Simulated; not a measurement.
Results of a calculation; reference values are marked as such.
Species: Es IV. Configuration: [Xe] 4f14 5d10 5f10 6s1.5 6p6 6f0.5 (fractional occupations, a model configuration). Code: a radial shooting solver on a logarithmic mesh with Libxc functionals. Model: Dirac Kohn-Sham, B86b exchange with PBE correlation, spin-unpolarised, spherical densities, point nucleus; open shells fill j = l - 1/2 first.

Radial electron density D(r) = 4 pi r^2 rho(r):

```
   r/bohr * D(r) (the largest magnitude, 192, reaches the edge; | marks zero)
 0.002209 |                       *
 0.003067 |                              *
 0.004257 |                                      *
 0.005862 |                                            *
 0.008138 |                                             *
   0.0113 |                                          *
  0.01568 |                                       *
  0.02177 |                                          *
  0.03022 |                                                    *
  0.04195 |                                                      *
  0.05777 |                                              *
   0.0802 |                                                *
   0.1113 |                                                      *
   0.1546 |                                       *
   0.2146 |                                     *
   0.2978 |                                     *
   0.4135 |                  *
   0.5694 |             *
   0.7904 |          *
    1.097 |     *
    1.523 |  *
    2.114 |*
    2.935 *
    4.075 *
    5.611 *
     7.79 *
    10.81 *
```

D(r) has 4 maxima, at r = 0.00757, 0.0378, 0.106, 0.258 bohr, and minima at 0.0162, 0.0662, 0.186 bohr, inside which lie 2.11, 10.77, 30.19 electrons.

Time and hardware: the calculation behind this needed 0.22 s of wall time on one thread (processor not recorded).
